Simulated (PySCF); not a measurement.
# Unknown compound

Molecular formula: C7H7F3. Simulated spectra:

¹H NMR (600 MHz, computed): δ 6.44 (m, 1H), 5.99 (m, 1H), 5.75 (m, 1H), 3.23 (m, 1H), 2.91 (m, 1H), 1.71 (m, 1H), 0.43 (m, 1H).

¹³C{¹H} NMR (computed): δ 140.5, 136.9, 121.5, 89.2, 44.8, 44.3, 27.2.

- shieldings: GIAO PBE0/pcSseg-1
- geometry: GFN2-xTB
- program: PySCF 2.14.0 with density-fitted response routines
- no relativistic terms, one conformer, no solvent model

Shifts are taken against calculated references (same method and geometry level): TMS for ¹H (σ = 31.72 ppm) and ¹³C (σ = 186.93 ppm).

Task: Choose the structure that fits.
A. C=CC(=C)C(=C)C(F)(F)F
B. FC(F)[C@@]12C=CC[C@]1(F)C2
C. C=C/C=C\C(=C)C(F)(F)F
D. CC1=CC/1=C(/C)C(F)(F)F
E. C=C1CC[C@H]1C(F)=C(F)F

Result: B. 

- The formula gives 3 degrees of unsaturation (2 rings in the answer).
- 7 carbon signals for 7 carbons: no two carbons are equivalent.
- Carbon types of the structure: 2 × C, 3 × CH, 2 × CH2, which accounts for all hydrogens.
- δC 140.5, 136.9: alkene CH; the olefinic region.
- δC 121.5: sp3 CH bonded to 2 F; 2 electronegative neighbours deshield it.
- δC 89.2, 44.8, 27.2: three-membered-ring carbon.
- δC 44.3: allylic sp3 CH2; a saturated carbon with 2 carbon neighbours and no heteroatom attached.
- δH 6.44, 5.75: hydrogen on an alkene CH; a vinylic proton, deshielded by the sp2 carbon and the C=C anisotropy.

The others: C=C1CC[C@H]1C(F)=C(F)F has carbons computed at 166.5, 157.0, 138.5, 118.1, 41.7, 29.7, 20.3, with a different DEPT pattern; C=CC(=C)C(=C)C(F)(F)F has carbons computed at 147.8, 146.3, 145.9, 132.9, 132.2, 126.0, 125.5, with a different DEPT pattern; CC1=CC/1=C(/C)C(F)(F)F would give 3 signals for carbon-bound and other non-exchanging H, not 7; C=C/C=C\C(=C)C(F)(F)F has carbons computed at 144.2, 142.2, 140.3, 133.0, 132.5, 132.2, 128.7.

Splittings by ¹⁹F in the carbon and heteronuclear signals aren't shown, as no couplings were computed. Shifts are as computed. Against solution values, carbons near 30 ppm lie about +3 ppm off and those near 130 ppm about +5 ppm. Of 1211 compounds with measured shifts, 218 miss one by over three times the rms of a fit or turn the order of signals round; such compounds aren't used in these exercises. No couplings were computed; multiplicities are counted from neighbouring protons, with m where these are inequivalent, close in shift, in a saturated or five-membered ring or joined by F or P, and br s for small geminal =CH2 splittings.

Run times: 5 timed runs behind this (PBE0/pcSseg-1 NMR shielding; inputs of 17 atoms) needed 30 to 88 s of wall time each (median 64 s), on one thread of Arm Neoverse N1 (where recorded). Some hosts were shared, so the times are rough.
